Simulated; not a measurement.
Isoelectronic series with 44 electrons, each ion in its NIST ground configuration. Method: scalar-relativistic Kohn-Sham, BLYP, spin-unpolarised, spherical densities, finite nucleus; Fermi nuclear charge, rms radius of each element as measured or else 0.836 A^(1/3) + 0.57 fm; computed with a radial shooting solver on a logarithmic mesh with Libxc functionals. Total energies (hartree) and orbital eigenvalues (hartree):

ion,configuration,E (hartree),4d,4p,4s
Ru,[Kr] 4d7 5s1,-4531.23147,-0.18699,-1.70127,-2.80311
Ag3+,[Kr] 4d8,-5314.08293,-1.60281,-3.55273,-4.90814
Sn6+,[Kr] 4d8,-6167.88038,-3.90764,-6.34703,-8.00151
I9+,[Kr] 4d8,-7093.32452,-6.88107,-9.82517,-11.81606
Ba12+,[Kr] 4d8,-8091.4638,-10.47897,-13.94441,-16.31102
Pr15+,[Kr] 4d8,-9163.5623,-14.68183,-18.68878,-21.47539
Sm18+,[Kr] 4d8,-10311.0253,-19.47948,-24.05216,-27.30976
Tb21+,[Kr] 4d8,-11535.5485,-24.86631,-30.03325,-33.82131
Er24+,[Kr] 4d8,-12838.8115,-30.83928,-36.63352,-41.02086
Lu27+,[Kr] 4d8,-14222.8984,-37.39692,-43.85626,-48.92320
W30+,[Kr] 4d8,-15690.0991,-44.53883,-51.70610,-57.54626
Ir33+,[Kr] 4d8,-17242.7968,-52.26543,-60.18877,-66.91041
Hg36+,[Kr] 4d8,-18883.7365,-60.57768,-69.31089,-77.03950
Bi39+,[Kr] 4d8,-20616.0116,-69.47703,-79.07989,-87.96098
Rn42+,[Kr] 4d8,-22442.7615,-78.96534,-89.50404,-99.70472
Ac45+,[Kr] 4d8,-24368.5612,-89.04463,-100.5921,-112.3096
U48+,[Kr] 4d8,-26396.5118,-99.71753,-112.3540,-125.8104
Am51+,[Kr] 4d8,-28532.7055,-110.9865,-124.7998,-140.2591
Cf54+,[Kr] 4d8,-30783.0629,-122.8544,-137.9406,-155.7114
Md57+,[Kr] 4d8,-33152.4815,-135.3246,-151.7885,-172.2206
Rf60+,[Kr] 4d8,-35648.6816,-148.4003,-166.3560,-189.8594

Cost: 21 timed runs behind this needed 0.08 to 0.11 s of wall time each (median 0.09 s), on one thread (processor not recorded).
